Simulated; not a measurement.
C₄HCoO₄S, relaxed as a singlet with RKS r2SCAN-D4/def2-SVP, starting from the GFN2-xTB geometry. Force threshold 0.02 eV/Å.

The relaxation made no stability test and no search for a lower SCF solution.

Start:

```xyz
11

Co   -0.104    0.064    0.348
S     1.187   -1.325   -1.249
H     0.187   -1.603   -2.078
C    -1.715    0.409   -0.343
O    -2.735    0.669   -0.779
C     1.159    0.924    1.283
O     1.964    1.495    1.848
C    -0.658   -0.992    1.657
O    -0.990   -1.696    2.485
C     0.677    0.672   -1.164
O     1.028    1.383   -2.009
```

Problem. Estimate the energy that the relaxation releases and the steps that it takes.

Solution. 0.54 eV, in 21 steps; 92 s on 4 threads of Arm Neoverse V1 on a shared host. No frequencies were taken in this run, so the end may be a saddle point.

Problem. Does the start keep its bonding?

Solution. Bonds lost: S2–C10 (atoms count from 1).

Problem. Predict the relaxed structure.

Solution. 
```xyz
11

Co   -0.061    0.148    0.091
S     1.719   -1.309   -0.269
H     1.123   -2.116   -1.178
C    -1.525    1.115    0.201
O    -2.481    1.743    0.271
C     0.953    1.066    1.274
O     1.601    1.642    2.021
C    -0.809   -1.339    0.755
O    -1.265   -2.300    1.186
C     0.258    0.551   -1.627
O     0.486    0.800   -2.723
```
Bond lengths: 4 × C–Co 1.76 to 1.81 Å; 4 × C–O 1.14 to 1.15 Å; 1 × Co–S 2.33 Å; 1 × H–S 1.35 Å.
